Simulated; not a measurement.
Two isomers of C2H4GeO: A = `C#[C][GeH2][OH]`, B = `OC#[C][GeH3]`.

Isolated molecules relaxed with PBE0-D4/def2-TZVP; ΔE leaves out vibrations. CCSD(T)/CBS adds triple-zeta CCSD(T) − MP2 to the extrapolated MP2 energy (def2 sets, frozen cores). Functionals use def2-TZVPP. B3LYP here is the variant with VWN-RPA as its local correlation; programs differ in this. For Ge outer-core shells are correlated without core-valence functions, which leaves a few kJ/mol of doubt a bond. Scalar relativity is left out up to krypton. One conformer a species, not always the lowest.

Task: Which isomer does CCSD(T)/CBS put lower? Give the gap. (An estimate is asked.)

Result: The calculation gave: A, by 118.0 kJ/mol.

Task: Give E(B) − E(A) in kJ/mol with B3LYP-D4, PBE0-D4, B3LYP, MP2/def2-TZVPP, ωB97M-V, CCSD/def2-TZVPP, HF/def2-TZVPP. (Estimate.)

Result: Computed: B3LYP-D4 102.7, PBE0-D4 91.9, B3LYP 101.2, MP2/def2-TZVPP 121.0, ωB97M-V 106.2, CCSD/def2-TZVPP 116.3, HF/def2-TZVPP 114.2. None reverses the order clearly.

Task: Does the order hold for the free energy at 298.15 K (harmonic terms from PBE0-D4)? (An estimate is asked.)

Result: The calculation gave: Yes: G(B) − G(A) = +111.3 kJ/mol, for one conformer each. Modes under 60 cm⁻¹, often nearly free rotors, make the harmonic entropy too high.

Largest T1 diagnostic: 0.013.

At CCSD(T), def2-SVP lies −26.2 kJ/mol from the extrapolated value and def2-TZVPP −2.2 kJ/mol. From PBE to PBE0 (25 % exact exchange), in def2-TZVPP and without D4, E(B) − E(A) moves by +3.4 kJ/mol.

Wall times of runs on species here (8 atoms): PBE0-D4/def2-TZVPP single point (2 runs), 3.2 to 3.6 s each; CCSD(T)/def2-SVP single point (2 runs), 6 to 7 s each; PBE0-D4/def2-TZVP relaxation (2 runs), 25 to 29 s each; PBE0-D4/def2-TZVP vibrational analysis (2 runs), 2.1 to 2.4 min each. They ran on 2 threads of Arm Neoverse V1 or Arm Neoverse V2. The hosts were shared, so the times are rough. The program was a development build.
